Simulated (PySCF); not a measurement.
Isomers of C4H12BN, mass 85.106 u with the commonest isotopes. Method: PBE0-D3(BJ)/def2-SVP geometry optimisation, gas phase in PySCF 2.14.0. One conformer each, none proved a minimum here; rigid rotors.

**Question.** Order these by rotational constant C, largest first.
A. `[CH3:1][CH2:2][B:3]([NH2:4])[CH2:5][CH3:6]` with C1–C2–B3–N4 85°, C2–B3–C5–C6 45°
B. `[CH2:1]=[C:2]([CH3:3])[B@@H-:4]([CH3:5])[NH3+:6]` with C1–C2–B4–C5 -112°
C. `[CH3:1][CH2:2][NH:3][B:4]([CH3:5])[CH3:6]` with C1–C2–N3–B4 -116°

**Answer.** B (1875 MHz), A (1802 MHz), C (1573 MHz).

**Question.** Order these by rotational constant B, largest first.
A. `CB(C)N(C)C`
B. `[CH2:1]=[C:2]([CH3:3])[B@@H-:4]([CH3:5])[NH3+:6]` with C1–C2–B4–C5 -112°
C. `[CH3:1][CH2:2][B:3]([NH2:4])[CH2:5][CH3:6]` with C1–C2–B3–N4 85°, C2–B3–C5–C6 45° (aminodiethylborane)
D. `[CH3:1][CH2:2][NH:3][B:4]([CH3:5])[CH3:6]` with C1–C2–N3–B4 -116°

**Answer.** A (3021 MHz), C (2740 MHz), B (2684 MHz), D (1876 MHz).

**Question.** Order these by radius of gyration √(Σ m r²/M), largest first.
A. `[CH3:1][CH2:2][B:3]([NH2:4])[CH2:5][CH3:6]` with C1–C2–B3–N4 85°, C2–B3–C5–C6 45°
B. `CB(C)N(C)C`
C. `[CH3:1][CH2:2][NH:3][B:4]([CH3:5])[CH3:6]` with C1–C2–N3–B4 -116°
D. `[CH2:1]=[C:2]([CH3:3])[B@@H-:4]([CH3:5])[NH3+:6]` with C1–C2–B4–C5 -112°

**Answer.** C (1.995 Å), A (1.884 Å), D (1.842 Å), B (1.820 Å).

```csv
SMILES,point group,Ia (u·Å²),Ib (u·Å²),Ic (u·Å²),κ,μa (D),μb (D),μc (D)
CCNB(C)C,C1,86.40,269.45,321.34,-0.86,1.32,0.46,0.25
C=C(C)[B@@H-](C)[NH3+],C1,119.89,188.30,269.56,-0.31,3.34,3.11,0.20
CCB(N)CC,C1,139.57,184.48,280.42,0.03,0.46,1.43,0.48
CB(C)N(C)C,near C2v,120.77,167.32,275.43,0.01,1.31,0.00,0.01
```

Timing: 4 timed runs behind this (PBE0-D3(BJ)/def2-SVP geometry optimisation; inputs of 18 atoms) took 22 s to 1.7 min of wall time each, on one thread (processor not recorded).
